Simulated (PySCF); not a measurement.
**Structure elucidation problem**

Molecular formula: C$_{6}$H$_{15}$OPSi. Simulated spectra:

¹H NMR (400 MHz, computed): δ 4.21 (m, 1H), 2.01 (m, 2H), 1.66 (m, 2H), 1.28 (m, 2H), 1.17 (m, 3H), 0.97 (m, 2H), 0.04 (d, 3H).

¹³C{¹H} NMR (computed): δ 30.6 (CH2, 2C), 20.1 (CH3), 7.4 (CH2, 2C), -4.5 (CH3).

PySCF 2.14 calculation with geometry: GFN2-xTB and shieldings: GIAO PBE0/pcSseg-1; no solvent, non-relativistic, one averaged value for each set of equivalent atoms, single conformer.

Referencing at the same level of theory: ¹H, ¹³C against TMS.

Which candidate is it?
A. COC1CCP([SiH3])CC1
B. C[Si@H]1CC[P@@](C)(=O)CC1
C. C[C@@H]1CC[P@H](=O)C[C@@H]1[SiH3]
D. CC[Si@H]1CC[P@H](=O)CC1
E. C[SiH](C)P1CCOCC1

## Answers

B. 

4 carbon signals for 6 carbons: some carbons are equivalent by symmetry or fast rotation. Carbon types of the structure: 4 × CH2, 2 × CH3, leaving 1 H on heteroatoms. δC 20.1: methyl carbon bonded to P. δC 7.4: sp3 CH2 bonded to Si; an electropositive neighbour leaves it electron-rich and shielded. δC -4.5: methyl carbon bonded to Si; an electropositive neighbour leaves it electron-rich and shielded. δH 4.21: hydrogen on a silicon bonded to 3 C, in a 6-membered ring. δH 0.04: hydrogen on a methyl carbon bonded to Si; an electropositive neighbour shields it, as in TMS itself.

The others: CC[Si@H]1CC[P@H](=O)CC1 would give 8 signals for carbon-bound and other non-exchanging H, not 7; COC1CCP([SiH3])CC1 has carbons computed at 78.8, 58.3, 33.3, 18.8, with a different DEPT pattern; C[C@@H]1CC[P@H](=O)C[C@@H]1[SiH3] would give 6 carbon signals, not 4; C[SiH](C)P1CCOCC1 would give 3 carbon signals, not 4.

Splittings by ³¹P in the carbon and heteronuclear signals aren't shown, as no couplings were computed. Shifts are as computed. Against solution values, carbons near 30 ppm lie about +3 ppm off and those near 130 ppm about +5 ppm. Of 1211 compounds with measured shifts, 218 miss one by over three times the rms of a fit or turn the order of signals round; such compounds aren't used in these exercises. Multiplicities follow the n + 1 count of equivalent neighbours, as no J values were calculated; m marks all less simple cases, F and P coupling included.

Timing: 5 timed runs behind this (PBE0/pcSseg-1 NMR shielding; inputs of 24 atoms) took 52 s to 2.8 min of wall time each (median 63 s), on one thread of various Arm Neoverse and Intel Xeon processors (where recorded). Some hosts were shared, so the times are rough.
